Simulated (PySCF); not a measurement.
## How methods differ on the ionisation energy of Mt⁹⁴⁺

Mt⁹⁴⁺ [Ne] 3s2 3p3 (4S) → Mt⁹⁵⁺ [Ne] 3s2 3p2 (3P), as a difference of total energies. Computed with PySCF 2.14 in an even-tempered Gaussian basis (16 s from 41 bohr⁻², ratio 2.5; 13 p from 53 bohr⁻², ratio 2.5; 4 d from 200 bohr⁻², ratio 2.7; 4 f from 290 bohr⁻², ratio 2.7), with the spin-free X2C one-electron Hamiltonian (Gaussian nucleus). Correlated levels: outer shells: 1s2 frozen; virtual orbitals above 40 to 60 times the deepest correlated orbital energy dropped. The calculations carry no spin-orbit coupling.

```tsv
method	ionisation energy (eV)
UHF	15872.2
LDA	15869.0
PBE	15871.9
PBE0	15872.3
TPSSh	15872.8
MP2 (outer shells)	15873.2
SCS-MP2 (outer shells)	15872.9
```

Estimate what r2SCAN gives.

15875.0 eV, closest to MP2 (outer shells) among the rows shown.

Estimate what BLYP gives.

15872.8 eV, closest to TPSSh among the rows shown.

Spin-orbit coupling is strong in these open shells (close to jj coupling). The scalar numbers leave it out and a first-order estimate fails, so it can dominate the gap to the real levels.

The ground level that NIST lists for one species does not belong to the high-spin term computed here, so part of any gap is the choice of state.

Breit and QED terms and the two-electron picture change are absent.

For comparison: 15100 ± 400 eV (theoretical estimate listed by NIST; NIST Atomic Spectra Database, ionization energies).
